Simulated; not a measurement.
The gradient vanishes at this geometry of AsH4 (point group C3v).

```xyz
5

As     0.0004     0.0000    -0.3356
H      0.0006     0.0000     1.1859
H      1.6136     0.0000    -0.2831
H     -0.8073     1.3957    -0.2836
H     -0.8073    -1.3957    -0.2836
```
Charge 0, spin multiplicity 2.

Task: A frequency calculation with PBE0-D3(BJ)/def2-TZVP, unrestricted follows. What does it show?

Result: Saddle of order 2, 746i, 742i cm⁻¹. Vibrational wavenumbers (cm⁻¹): 746i, 742i, 755, 1068, 1068, 1525, 1529, 1705, 2199. The lowest imaginary mode moves mainly H3, H4, H5. Stepping along it and relaxing lowers the energy by 48.1 kJ/mol: the bonds are kept, in a shape that is four-coordinate with largest angles of 173° and 96° (that point against this one: As–H 1.51/1.65 against 1.52/1.61 Å; sorted bond angles differing by up to 53°), and the point group is then C2v (minimum). The finite-difference Hessian keeps the D3 coordination weights fixed. At the final point <S²> = 0.76.
